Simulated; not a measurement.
Results of a calculation; reference values are marked as such.
Species: Cm4+. Configuration: [Xe] 4f14 5d10 5f6 6s1 6p6 7p1 (not the ground configuration). Level of theory: scalar-relativistic Kohn-Sham, PBE, spin-polarised, spherical densities, finite nucleus; open shells are filled with parallel spins first (spin-orbit coupling, left out, can overturn this in heavy ions); Fermi nuclear charge, rms radius 5.8153 fm (a radial shooting solver on a logarithmic mesh with Libxc functionals).

Unscreened Slater integrals over Kohn-Sham orbitals (hartree). They are taken over the spin-up orbitals.

integral      value
F0(7p,7p)   0.26818
F2(7p,7p)   0.14976
F0(7p,5f)   0.34119
F2(7p,5f)  0.075437
G2(7p,5f)  0.019734
G4(7p,5f)  0.018335
F0(7p,6p)   0.32789
F2(7p,6p)   0.10190
G0(7p,6p)  0.018215
G2(7p,6p)  0.026333
F0(7p,6s)   0.33567
G1(7p,6s)  0.033490
F0(5f,5f)   0.81308
F2(5f,5f)   0.41165
F4(5f,5f)   0.27092
F6(5f,5f)   0.19961
F0(5f,6p)   0.64983
F2(5f,6p)   0.29195
G2(5f,6p)   0.18321
G4(5f,6p)   0.13857
F0(5f,6s)   0.73451
G3(5f,6s)   0.22944
F0(6p,6p)   0.57585
F2(6p,6p)   0.31735
F0(6p,6s)   0.62224
G1(6p,6s)   0.39093
F0(6s,6s)   0.68896

Derived for the open shells (J is the average intra-shell exchange parameter used in DFT+U). 5f: F4/F2 = 0.658, F6/F2 = 0.485, J = (286 F2 + 195 F4 + 250 F6)/6435 = 0.03426 hartree. 7p: J = F2/5 = 0.02995 hartree.

Time and hardware: the run behind this took 0.44 s on one thread (processor not recorded).
